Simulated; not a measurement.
Relaxed structures of C$_{2}$H$_{5}$BS, closed shell (PBE0-D4/def2-TZVP; forces vanish, vibrations not checked; lower isomers may exist, and structures with a doubtful reference or unclear bonds are left out; Å). Basis: def2-TZVPP; cores frozen in the correlated methods.

Rank them by CCSD(T) energy, lowest first, and give each one's height above the lowest. Links in brackets join atoms within 1.22 times the sum of their covalent radii (1.1 for two metals). (To be estimated.)
A.
C₂H₅BS ([CH2]1[BH]2[SH][CH]12)
```
9
angstrom
C 0.0751 0.6298 -0.0123
B -0.6804 -0.5362 -0.7270
C 0.3334 -0.7922 0.4069
S -1.2554 -1.3446 0.9717
H 0.8899 1.0802 -0.5768
H -1.6536 -0.3184 1.7719
H -0.3760 1.3131 0.7089
H -1.0539 -0.9570 -1.7695
H 1.2313 -1.3183 0.6951
```
B.
C₂H₅BS ([CH3][CH]1[BH][S]1)
```
9
angstrom
C 0.1104 1.1194 -0.1561
B 0.2788 -1.4652 0.5279
C -0.3115 -0.3183 -0.2982
S -1.3143 -1.0709 1.1009
H 0.8788 1.3482 -0.9016
H 0.5296 1.3175 0.8319
H -0.7252 1.8055 -0.3154
H -0.7528 -0.5552 -1.2649
H 1.1931 -2.1829 0.7481
```
C.
C₂H₅BS ([CH3][B]1[CH2][S]1)
```
9
angstrom
C 0.1309 1.2273 -0.1290
B -0.1154 -0.2489 0.2461
C 0.4878 -1.6493 0.4195
S -1.3267 -1.4027 0.7628
H 0.5378 1.2872 -1.1443
H 0.9009 1.6507 0.5250
H -0.7602 1.8525 -0.0713
H 0.6931 -2.2866 -0.4366
H 1.0725 -1.9084 1.2983
```
D.
C₂H₅BS ([BH2][CH2][CH][S])
```
9
angstrom
C -0.1164 -0.0943 -0.5042
B 0.0548 1.3465 0.0683
C 0.0754 -1.1799 0.4796
S -1.0168 -2.2918 0.8839
H 0.7523 -0.0863 -1.1979
H 0.7205 1.5390 1.0428
H -0.4267 2.2716 -0.5144
H -1.0110 -0.2363 -1.1125
H 1.0470 -1.1722 0.9820
```

Computed: C (0.00 kcal/mol), B (11.11 kcal/mol), D (36.82 kcal/mol), A (43.87 kcal/mol). Heights count from the lowest.

The T1 diagnostic stays at or below 0.016. The restricted Hartree–Fock reference is unstable towards an unrestricted one at one or more of these structures.

For scale, one of the runs: CCSD(T)/def2-TZVPP, 205 basis functions, launched by `dft run in.yaml --threads 2 --pin off --events-out ev --progress --plain --max-ram 4352MiB`. The run took 67 s on 2 CPU threads of an Arm Neoverse V1 (shared host), with 2.6 GiB of host memory at its peak.
